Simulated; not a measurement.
Reactions of C3H11BSi, SMILES `BCC[SiH2]C`.

Gas-phase electronic energies from the program, PBE0-D4/def2-TZVP geometries. CBS: MP2 limit from def2 TZ/QZ plus the TZ coupled-cluster correction, frozen cores. This one scheme is used for every species. Functionals use def2-TZVPP. Triplets are unrestricted, without spin–orbit coupling. For Br outer-core shells are correlated without core-valence functions, which leaves a few kJ/mol of doubt a bond. Scalar relativity is left out up to krypton. One conformer a species, not always the lowest. Close contacts that the SMILES don't draw, and that count in the energies: H···Si 1.62 Å in `C[SiH2]C1[SiH2][SiH2]1`.

| reaction | CCSD(T)/CBS(def2) (kJ/mol) |
| --- | --- |
| `BCC[SiH2]C` → `BCC[SiH3]` + `[CH2]` (triplet) | 476 |
| `BCC[SiH2]C` + `CO[SiH2]N` → `BN[SiH2]OC` + `CC[SiH2]C` | -136 |
| `BCC[SiH2]C` + `CBC1[SiH2][SiH2]1` → `C[SiH2]C1[SiH2][SiH2]1` + `BCCBC` | 63 |
| `BCC[SiH2]C` + `OC[SiH2]Br` → `BOC[SiH2]Br` + `CC[SiH2]C` | ? |
| `BCC[SiH2]C` + HCl → `C[SiH2]CCCl` + BH₃ | 58 |
| `BCC[SiH2]C` + HBr → `BCCBr` + `C[SiH3]` | 35 |
| `BCC[SiH2]C` + `NB[SiH2]Cl` → `C[SiH2]BN` + `BCC[SiH2]Cl` | -4 |
| `BCC[SiH2]C` + `CBC` → `BCCBC` + `C[SiH2]C` | ? |
| `BCC[SiH2]C` + `C[SiH2]O` → `BO[SiH2]C` + `CC[SiH2]C` | -144 |
| `BCC[SiH2]C` + `N=C(F)Cl` → `BC(=N)F` + `C[SiH2]CCCl` | ? |

(1) Fill in the missing values. (Estimate.)

Largest T1 diagnostic: 0.014, for `BC(=N)F`.

Answers

(1) The program gave: `BCC[SiH2]C` + `OC[SiH2]Br` → `BOC[SiH2]Br` + `CC[SiH2]C`: -150.7 kJ/mol; `BCC[SiH2]C` + `CBC` → `BCCBC` + `C[SiH2]C`: -2.5 kJ/mol; `BCC[SiH2]C` + `N=C(F)Cl` → `BC(=N)F` + `C[SiH2]CCCl`: -10.9 kJ/mol.

Wall times of runs on species here (2 to 16 atoms): PBE0-D4/def2-TZVPP single point (26 runs), 0.2 to 4.2 s each on 2 to 4 threads, plus one NVIDIA H100 GPU for one of the runs; PBE0-D4/def2-TZVP vibrational analysis (18 runs), 1.5 s to 8.7 min each on 2 to 4 threads. They ran on various AMD EPYC, Arm Neoverse and Intel Xeon processors (where recorded). Some hosts and some GPUs were shared, so the times are rough. The program was a development build.
